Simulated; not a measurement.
Ho(fmdH)3 (C₃H₉HoN₆). Charge 0, multiplicity 5. Geometry PBE0-D4/def2-SVP.

```xyz
19

Ho   -0.0474    0.0357   -0.0190
N    -1.7332   -0.9433   -1.3320
C    -0.9537   -1.9531   -1.6740
N     0.2830   -1.9626   -1.2163
H    -2.6724   -0.9813   -1.7061
H    -1.3294   -2.7688   -2.3257
H     0.8395   -2.7593   -1.4973
N    -1.2567    1.1454    1.6635
C    -0.9663    0.2175    2.5573
N    -0.2520   -0.8187    2.1635
H    -1.8028    1.9217    2.0139
H    -1.3114    0.3091    3.6079
H    -0.0456   -1.4979    2.8843
N     0.7105    1.8025   -1.3713
C     1.9330    1.7256   -0.8779
N     2.1651    0.8315    0.0632
H     0.5824    2.5009   -2.0920
H     2.7401    2.3923   -1.2459
H     3.1172    0.8028    0.4041
```

In the def2 sets Ho takes a core potential; there is no spin–orbit coupling. With an open 4f shell the SCF may have ended on a state above the lowest.

**Question.** Estimate the α-spin orbital energies around the gap (eV) with PBE-D4/def2-SVP, PBE-D4/def2-TZVP, BLYP-D4/def2-TZVP, PBE0-D4/def2-SVP, PBE0-D4/def2-TZVP.

**Answer.** 
| orbital | PBE-D4/def2-SVP | PBE-D4/def2-TZVP | BLYP-D4/def2-TZVP | PBE0-D4/def2-SVP | PBE0-D4/def2-TZVP |
| --- | --- | --- | --- | --- | --- |
| HOMO−5 | -6.72 | -6.90 | -6.81 | -8.30 | -8.43 |
| HOMO−4 | -5.77 | -5.98 | -5.88 | -7.31 | -7.47 |
| HOMO−3 | -5.77 | -5.98 | -5.88 | -7.31 | -7.47 |
| HOMO−2 | -4.76 | -5.04 | -4.89 | -5.98 | -6.21 |
| HOMO−1 | -4.76 | -5.04 | -4.89 | -5.98 | -6.20 |
| HOMO | -4.74 | -5.02 | -4.87 | -5.96 | -6.18 |
| LUMO | -0.33 | -0.58 | -0.48 | 0.59 | 0.36 |
| LUMO+1 | -0.33 | -0.58 | -0.48 | 0.59 | 0.36 |
| LUMO+2 | 0.23 | -0.05 | -0.07 | 0.85 | 0.57 |
| LUMO+3 | 0.37 | 0.08 | 0.18 | 1.34 | 1.01 |
| LUMO+4 | 0.59 | 0.27 | 0.31 | 1.40 | 1.11 |
| LUMO+5 | 1.11 | 0.58 | 0.55 | 1.97 | 1.36 |
| β HOMO | -4.68 | -4.96 | -4.83 | -5.95 | -6.17 |
| β LUMO | -3.45 | -3.72 | -3.48 | 0.35 | 0.15 |

Wall-clock times with 19 atoms in the input: PBE-D4/def2-SVP single point, 45 s; BLYP-D4/def2-TZVP single point, 2 min; PBE-D4/def2-TZVP single point, 2.4 min; PBE0-D4/def2-SVP single point, 3.2 min; PBE0-D4/def2-TZVP single point, 7.4 min. They ran on 4 threads of Arm Neoverse V2. Launch command: `dft run in.yaml --threads 4 --pin off --events-out ev --progress --plain --max-ram 6963MiB`. The times give a sense of scale, and aren't a controlled comparison. The hosts were shared, and the program was a development build.
